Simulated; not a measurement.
The lawrencium ion Lr9+, configuration [Hg] 5f13 6p1 (not the ground configuration).

Calculated with a radial shooting solver on a logarithmic mesh with Libxc functionals: non-relativistic Kohn-Sham, PBE, spin-polarised, spherical densities, point nucleus; open shells are filled with parallel spins first (spin-orbit coupling, left out, can overturn this in heavy ions); relativity is left out, which matters for an element this heavy.

Energy parts (eV):
total: -912693.56
kinetic: 912537.35
electron-nucleus: -2153963.00
Hartree: 342890.92
exchange-correlation: -14158.82

Orbitals (lengths in bohr, moments of r in powers of bohr):
\begin{tabular}{lrrr}
orbital & occ. & eigenvalue (eV) & <r^4> \\ \hline
1s up & 1 & -127142.0 & 2.078e-07 \\
1s down & 1 & -127141.9 & 2.078e-07 \\
2s up & 1 & -22663.76 & 0.00003191 \\
2s down & 1 & -22663.71 & 0.00003191 \\
2p up & 3 & -22015.55 & 0.00001965 \\
2p down & 3 & -22015.49 & 0.00001965 \\
3s up & 1 & -6015.679 & 0.0009904 \\
3s down & 1 & -6015.399 & 0.0009904 \\
3p up & 3 & -5690.329 & 0.0008490 \\
3p down & 3 & -5690.060 & 0.0008490 \\
3d up & 5 & -5082.254 & 0.0005287 \\
3d down & 5 & -5082.044 & 0.0005287 \\
4s up & 1 & -1697.448 & 0.01760 \\
4s down & 1 & -1697.296 & 0.01759 \\
4p up & 3 & -1541.100 & 0.01766 \\
4p down & 3 & -1540.937 & 0.01765 \\
4d up & 5 & -1247.923 & 0.01727 \\
4d down & 5 & -1247.741 & 0.01726 \\
4f up & 7 & -836.8086 & 0.01506 \\
4f down & 7 & -836.5623 & 0.01505 \\
5s up & 1 & -473.2266 & 0.2753 \\
5s down & 1 & -472.3930 & 0.2748 \\
5p up & 3 & -408.1774 & 0.3193 \\
5p down & 3 & -407.3211 & 0.3185 \\
5d up & 5 & -291.7410 & 0.4595 \\
5d down & 5 & -290.8203 & 0.4574 \\
5f up & 7 & -149.6079 & 1.238 \\
5f down & 6 & -148.4732 & 1.226 \\
6s up & 1 & -161.8661 & 4.940 \\
6s down & 1 & -160.2248 & 4.968 \\
6p up & 1 & -140.5007 & 6.552 \\
6p down & 0 & -138.8896 & 6.618 \\
\end{tabular}

The highest occupied level is 6p up at -140.50 eV. Summed over all electrons, <r^2> = 30.17 bohr^2, which gives a Langevin (diamagnetic) susceptibility term of -23.9 x 10^-6 cm^3/mol. The spin density at the nucleus is -1.0779 e/bohr^3 (1s -0.1921, 2s -0.0903, 3s -0.1600, 4s -0.0727, 5s -0.4687, 6s -0.0942). The electron density at the nucleus is 7.918e+05 e/bohr^3. Virial ratio -V/T = 2.00017.

Time and hardware: the calculation behind this took 0.19 s on one thread (processor not recorded).
